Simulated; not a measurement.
Results of a calculation; reference values are marked as such.
Species: Db. Configuration: [Rn] 5f14 6d3 7s2.

Code: a radial shooting solver on a logarithmic mesh with Libxc functionals. Model: scalar-relativistic Kohn-Sham, PBE, spin-polarised, spherical densities, finite nucleus; open shells are filled with parallel spins first (spin-orbit coupling, left out, can overturn this in heavy ions); Fermi nuclear charge, rms radius 5.96 fm (estimated from 0.836 A^(1/3) + 0.57 fm).

Energy parts (eV):
part                       energy
total                 -1073442.02
kinetic                1351047.86
electron-nucleus      -2798612.07
Hartree                 390540.39
exchange-correlation    -16418.20

Orbitals (lengths in bohr, moments of r in powers of bohr; r(90%) holds 90 % of the orbital's charge):
orbital,occ.,eigenvalue (eV),r(90%)
1s down,1,-161628.4,0.0208
1s up,1,-161628.4,0.0208
2s up,1,-31898.91,0.0730
2s down,1,-31898.86,0.0730
2p up,3,-25002.58,0.0743
2p down,3,-25002.54,0.0743
3s up,1,-8384.151,0.177
3s down,1,-8384.142,0.177
3p up,3,-6523.790,0.192
3p down,3,-6523.781,0.192
3d up,5,-5233.220,0.181
3d down,5,-5233.194,0.181
4s up,1,-2298.670,0.368
4s down,1,-2298.637,0.368
4p up,3,-1694.691,0.408
4p down,3,-1694.661,0.408
4d up,5,-1202.782,0.431
4d down,5,-1202.745,0.431
4f up,7,-721.7768,0.428
4f down,7,-721.7443,0.428
5s up,1,-550.5065,0.725
5s down,1,-550.4254,0.725
5p up,3,-353.8130,0.836
5p down,3,-353.7488,0.836
5d up,5,-181.0195,0.977
5d down,5,-180.9599,0.976
6s up,1,-83.7653,1.58
6s down,1,-83.2665,1.57
6p up,3,-37.1706,2.05
6p down,3,-36.1067,2.03
5f up,7,-23.3688,1.41
5f down,7,-23.1051,1.39
7s up,1,-6.8656,4.53
7s down,1,-5.4787,4.77
6d up,3,-3.4578,4.02
6d down,0,-1.9571,4.40

The highest occupied level is 6d up at -3.458 eV. Summed over all electrons, <r^2> = 86.73 bohr^2, which gives a Langevin (diamagnetic) susceptibility term of -68.7 x 10^-6 cm^3/mol. For comparison, the ionisation energy in NIST's Atomic Spectra Database is 6.8 eV (theoretical). In exact Kohn-Sham theory the highest level is minus the ionisation energy, but local and semilocal functionals leave it too shallow, through self-interaction and a potential that decays too fast; potentials with the right tail come closer. The spin density at the nucleus is -2.52 e/bohr^3 (1s 0.06, 2s -2.70, 3s 1.12, 4s 1.45, 5s 1.01, 6s -62.20, 7s 58.75). The electron density at the nucleus is 2.137e+07 e/bohr^3 (large components only).

Timing: the run behind this took 0.67 s (wall time) on one thread (processor not recorded).
